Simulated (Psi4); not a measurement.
Someone meant to run HF/pcseg-1 in Psi4 on H3B, singlet, geometry from GFN2-xTB.

Here is a job for Psi4.
```
memory 2 GB

molecule {
0 1
B 
H  1 1.164459
H  1 1.164459 2 120.000000
H  1 1.164459 3 120.000000 2 180.000000
}

set basis pcseg-1
set basis_set df

energy('scf')
print_variables()
```

It wrote (shortened):

```
Error: option BASIS_SET is not contained in the list of available options.

Error: option BASIS_SET is not contained in the list of available options.

Did you mean?

Did you mean?

Traceback (most recent call last):
  File "psi4", line 375, in <module>
  File "<string>", line 24, in <module>

RuntimeError:
Fatal Error: BASIS_SET is not a valid option.
The most recent 5 function calls were:

psi::PsiException::PsiException(std::__cxx11::basic_string<char, std::char_traits<char>, std::allocator<char> >, char const*, int)

Printing out the relevant lines from the Psithon --> Python processed input file:
    H  1 1.164459 2 120.000000
    H  1 1.164459 3 120.000000 2 180.000000
    """)
    core.IO.set_default_namespace("")
    core.set_global_option("BASIS", "pcseg-1")
--> core.set_global_option("BASIS_SET", "df")
    energy('scf')
    print_variables()

!----------------------------------------------------------------------------------!
!                                                                                  !
! Fatal Error: BASIS_SET is not a valid option.                                    !
! The most recent 5 function calls were:                                           !
! psi::PsiException::PsiException(std::__cxx11::basic_string<char,                 !
!     std::char_traits<char>, std::allocator<char> >, char const*, int)            !
!                                                                                  !
!----------------------------------------------------------------------------------!
```

### Question
What went wrong, and how is it mended?

### Answer
An option was typed that Psi4 doesn't have. The program stops before any SCF cycle: `Fatal Error: BASIS_SET is not a valid option.`. Mend: drop it, or use the name from the manual with a value that fits.
```diff
 set basis pcseg-1
-set basis_set df
```
The mended run converges to -26.38293 Eh.
